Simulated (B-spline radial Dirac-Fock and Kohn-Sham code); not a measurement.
The computed values come from a radial B-spline solver: Dirac-Fock energy differences between relaxed states, corrected for Breit and QED terms. Correlation energy is missing from these numbers.

**Question.** Identify the element and charge state from the binding energies below (tabulated ground configuration; the least bound level is included).

```
level  binding energy (eV)
   L2              40392.5
   M1              14359.2
   M2              13874.9
   M4              10743.3
   M5              10319.1
   N2               6535.3
 N4,5               5311.8
```

**Answer.** Ds⁷¹⁺: Z = 110 with 39 electrons, [Kr] 4d3.

**Question.** Identify the element and charge state from the binding energies below (tabulated ground configuration; the least bound level is included).

```csv
level,binding energy (eV)
L3,19925.1
M3,5145.5
N1,1840.3
N2,1649.4
N5,955.6
N7,541.8
"O6,7",21.80
```

**Answer.** Cf²⁺: Z = 98 with 96 electrons, [Rn] 5f10.

**Question.** Identify the element and charge state from the binding energies below (tabulated ground configuration; the least bound level is included).

| level | binding energy (eV) |
| --- | --- |
| K | 22911.4 |
| L1 | 4008.2 |
| L2 | 3750.1 |
| L3 | 3620.0 |
| M1 | 1261.0 |
| M2 | 1159.3 |
| M4,5 | 976.9 |

**Answer.** Ru²¹⁺: Z = 44 with 23 electrons, [Ar] 3d5. The hydrogen-like estimate √(E/Ry) = 41.0 for the K level lies 3.0 below Z (screening lowers it, relativity raises it); the outermost level, at 976.9 eV, points to the charge.

**Question.** An atom or ion in its tabulated ground configuration has these computed binding energies (the last is its least bound level). Which is it?

```
level  binding energy (eV)
   1s             122323.8
   2s              26038.2
3p3/2               7833.7
3d3/2               7289.8
3d5/2               7093.5
   4s               4434.6
   4p               4058.9
```

**Answer.** Np⁶⁰⁺: Z = 93 with 33 electrons, [Ar] 3d10 4s2 4p3. The hydrogen-like estimate √(E/Ry) = 94.8 for the K level lies 1.8 above Z (screening lowers it, relativity raises it); the outermost level, at 4058.9 eV, points to the charge.
